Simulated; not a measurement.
Results at the PBE0-D4/def2-TZVP geometry: LUMO energy (PBE/def2-TZVPP) -0.16 eV; HOMO–LUMO gap (PBE/def2-TZVPP) 6.68 eV; HOMO–LUMO gap (PBE0/def2-TZVPP) 9.17 eV.

(1) Which molecule gave them?
A. `CC(C)Cl`
B. `C1[CH2][SnH2][SiH2]1`
C. `[F][SnH]1[CH2]C[CH2]1`
D. `C=C(N)BF`

Answers

(1) A. The others give `C=C(N)BF`: -2.21, 3.07, 5.11; `C1[CH2][SnH2][SiH2]1`: -1.18, 4.81, 6.56; `[F][SnH]1[CH2]C[CH2]1`: -1.14, 5.21, 7.26.

Wall times of runs on species here: PBE0-D4/def2-TZVP vibrational analysis (2 runs), 2.5 to 3.4 min each. They ran on 2 threads of Arm Neoverse V1 or Arm Neoverse V2. Shared hosts; development build.
